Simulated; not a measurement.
Reading a saddle point

A first-order saddle point of CH₇BO₃, closed shell, PBE0-D4/def2-TZVP, with one imaginary mode of 1362i cm⁻¹:

| atom | x (Å) | y (Å) | z (Å) |
| --- | --- | --- | --- |
| B1 | -0.0959 | -0.4824 | 0.2378 |
| O2 | 1.4582 | -0.6141 | -0.1098 |
| O3 | -0.3552 | -0.5263 | 1.6036 |
| O4 | -0.8403 | -1.3368 | -0.5787 |
| H5 | 0.8856 | 0.3725 | -0.4906 |
| C6 | -0.2425 | 1.2201 | -0.4204 |
| H7 | 1.5357 | -1.2792 | -0.8040 |
| H8 | 0.3392 | -0.1413 | 2.1387 |
| H9 | -1.4140 | -1.8912 | -0.0465 |
| H10 | 0.2006 | 2.0309 | 0.1626 |
| H11 | -0.1608 | 1.4457 | -1.4891 |
| H12 | -1.3104 | 1.2022 | -0.2037 |

Program: an electronic-structure code. Basis: def2-TZVPP and def2-QZVPP. Cores are frozen in the correlated methods. Extrapolation: Hartree–Fock as exp(−7.88 √X), correlation as X^−2.97.

Problem. Which contacts change along the imaginary mode, and what lies on either side? (A judgement: the text doesn't fix the answer.)

Solution. The calculation gives: The step is BH₃O₃ ([OH][B]([OH])[OH]) + CH₄ → CH₅BO₂ ([CH3][B]([OH])[OH]) + H₂O, with the molecules in contact on both sides. Shortening one way: B1–C6, O2–H5; lengthening the same way: B1–O2, H5–C6.
```csv
pair,one side (Å),saddle (Å),other side (Å)
B1–C6,3.54,1.83,1.57
O2–H5,2.95,1.20,0.96
B1–O2,1.37,1.60,3.67
H5–C6,1.09,1.41,3.93
```

Problem. Which side is lower, and how far does the saddle lie above each? (Judge from chemistry; the value comes from the calculation.)

Solution. Computed: The side with B1–O2, H5–C6 short is lower by 103.6 kJ/mol; the saddle lies 290.1 kJ/mol above it and 186.5 kJ/mol above the other (CCSD(T) at an estimated basis limit (MP2 extrapolated from triple and quadruple zeta, plus CCSD(T) − MP2 in triple zeta); electronic energies).

The T1 diagnostic stays at or below 0.012.

Labels in which every atom is bracketed show which atoms are joined, not bond orders.

For scale, one of the runs: CCSD(T)/def2-TZVPP, 253 basis functions, launched by `dft run in.yaml --threads 8 --pin off --events-out ev --progress --plain --max-ram 19148MiB`. The run took 29 s on 8 CPU threads of an AMD EPYC 9R45 (shared host), with 6.2 GiB of host memory at its peak.
